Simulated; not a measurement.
All-electron atom: Ru XL in [He] 2s2 2p0.5 3p0.5 (fractional occupations, a model configuration).

Calculated with a radial shooting solver on a logarithmic mesh with Libxc functionals: Dirac Kohn-Sham, LDA (Slater exchange, Perdew-Wang correlation), spin-unpolarised, spherical densities, finite nucleus; open shells fill j = l - 1/2 first; Fermi nuclear charge, rms radius 4.4809 fm.

Energy parts (hartree):
| part | energy |
|---|---|
| total | -2568.45978 |
| kinetic | 2716.61763 |
| electron-nucleus | -5384.27477 |
| Hartree | 135.78686 |
| exchange-correlation | -36.58949 |

Orbitals (lengths in bohr, moments of r in powers of bohr):
| orbital | occ. | eigenvalue (hartree) | <r^4> | <r> | <r^2> | small-component weight |
|---|---|---|---|---|---|---|
| 1s1/2 | 2 | -928.3626 | 5.776e-06 | 0.03332 | 0.001497 | 2.59e-02 |
| 2s1/2 | 2 | -217.7306 | 0.0008042 | 0.1367 | 0.02196 | 6.10e-03 |
| 2p1/2 | 0.5 | -213.5414 | 0.0004894 | 0.1146 | 0.01594 | 6.04e-03 |
| 2p3/2 | 0 | -207.8543 | 0.0005474 | 0.1188 | 0.01700 | 5.87e-03 |
| 3p1/2 | 0.5 | -91.51012 | 0.01560 | 0.2970 | 0.1019 | 2.54e-03 |
| 3p3/2 | 0 | -89.89687 | 0.01677 | 0.3029 | 0.1058 | 2.49e-03 |

The highest occupied level is 3p1/2 at -2490.1 eV. The configuration is held as typed, so some empty levels lie below it. The density falls to 0.001 e/bohr^3 at r = 0.73 bohr. The electron density at the nucleus is 1.092e+05 e/bohr^3. Summed over all electrons, <r^2> = 0.1058 bohr^2, which gives a Langevin (diamagnetic) susceptibility term of -0.0838 x 10^-6 cm^3/mol.

The run behind this needed 0.04 s (wall time) on one thread (processor not recorded).
